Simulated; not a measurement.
Program: an electronic-structure code.

input.yaml

```yaml
crystal:
  periodic: [false, false, false]
  atoms:
    - { symbol: Si, position_ang: [-0.53541, 1.272192, -1.42553] }
    - { symbol: C, position_ang: [-0.067144, 0.29643, -0.051098] }
    - { symbol: C, position_ang: [0.563536, -0.540928, 0.749362] }
    - { symbol: Cl, position_ang: [1.662794, -1.771818, 0.216295] }
    - { symbol: H, position_ang: [-2.048939, 1.285068, -1.326593] }
    - { symbol: H, position_ang: [0.425163, -0.540943, 1.837554] }
magnetization:
  spin_polarized: true
  initial_magnetization: 1
basis:
  gaussian: { orbitals: def2-SVP }
hamiltonian:
  xc: pbe0
  dispersion: d4
neb:
  order_check: false
  images: 7
  f_tol: 0.05
  max_iterations: 8
  max_displacement: 0.5
  optimiser: lbfgs
  final_atoms:
    - { symbol: Si, position_ang: [-0.53541, 1.272192, -1.42553] }
    - { symbol: C, position_ang: [-0.067144, 0.29643, -0.051098] }
    - { symbol: C, position_ang: [0.563536, -0.540928, 0.749362] }
    - { symbol: Cl, position_ang: [1.662794, -1.771818, 0.216295] }
    - { symbol: H, position_ang: [-2.048939, 1.285068, -1.326593] }
    - { symbol: H, position_ang: [0.425163, -0.540943, 1.837554] }
  initial_path: idpp
```

Run as:

```bash
$ dft run input.yaml --threads 2 --pin off --max-ram 3072MiB --backend cpu --events-out ev --progress --plain --runs-dir out
```

Question: What happens when this is run?

Answer: The input was rejected before any iteration.

```
Error: invalid value for `neb.final_atoms`: is identical to crystal.atoms — the two endpoints must differ for a path to exist
```

Time and hardware: the PBE0-D4/def2-SVP path search behind this (6 atoms in its input) lasted 0.02 s of wall time on 2 threads of Arm Neoverse V2. The host was shared with other jobs. The program was a development build.
